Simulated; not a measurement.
Starting geometry of a relaxation: Si(SiH3)4, start shape: seesaw.

```xyz
17

Si    -0.2980    -0.5161     0.0000
Si    -0.2980    -0.5161     2.1621
H     -1.6931    -0.5161     2.6562
H      0.3996    -1.7243     2.6562
H      0.3996     0.6921     2.6562
Si    -0.2980    -0.5161    -2.1621
H      1.0972    -0.5161    -2.6562
H     -0.9955    -1.7243    -2.6562
H     -0.9955     0.6921    -2.6562
Si     1.8642    -0.5161     0.0000
H      2.3582    -0.5161     1.3951
H      2.3582    -1.7243    -0.6976
H      2.3582     0.6921    -0.6976
Si    -1.3790     1.3564     0.0000
H     -1.6260     1.7842    -1.3951
H     -2.6724     1.1801     0.6976
H     -0.5797     2.3883     0.6976
```
Charge 0, spin multiplicity 1.

Q: Describe the outcome of relaxing it with PBE0/def2-TZVP, restricted.

A: After 33 energy evaluations the energy has fallen by 67.4 kcal/mol and the intended bonds are there, in a shape that is tetrahedral. The end point (Td): minimum.

Final distances Si1–Si2 2.341 Å, Si1–Si6 2.341 Å, Si1–Si10 2.341 Å, Si1–Si14 2.341 Å; angles at Si1 109, 109, 109, 109, 109, 110°.

Bonds are judged by distance (1.2 times the sum of covalent radii, 1.32 for bridging hydrogen, 1.5 where pieces are held stiffly; atoms across a flat four-ring of two O, N, S or halogen bridges, and doubly bridged s-block atoms, are not joined).
